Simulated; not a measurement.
Q: Coulomb parameter of the 5f shell of the uranium ion U2+ in the model configuration [Rn] 5f3 7s1, as a second difference U = [E(n + 1) + E(n - 1) - 2 E(n)] / (1)^2 with all orbitals relaxed. "Bare": the charge of the atom changes with n. "Screened": the 7s shell takes up the change at fixed total charge, which measures U(5f,5f) + U(7s,7s) - 2 U(5f,7s). All-electron calculation, Dirac Kohn-Sham, BLYP, spin-unpolarised, spherical densities, finite nucleus; open shells are shared between the two j in proportion to 2j + 1; Fermi nuclear charge, rms radius 5.8571 fm. Program: a radial shooting solver on a logarithmic mesh with Libxc functionals. Estimate both.

A: U(bare) = 12.196 eV, U(screened by 7s) = 3.298 eV.

Cost: 5 timed runs behind this took 0.2 to 0.43 s of wall time each (median 0.38 s), on one thread (processor not recorded).
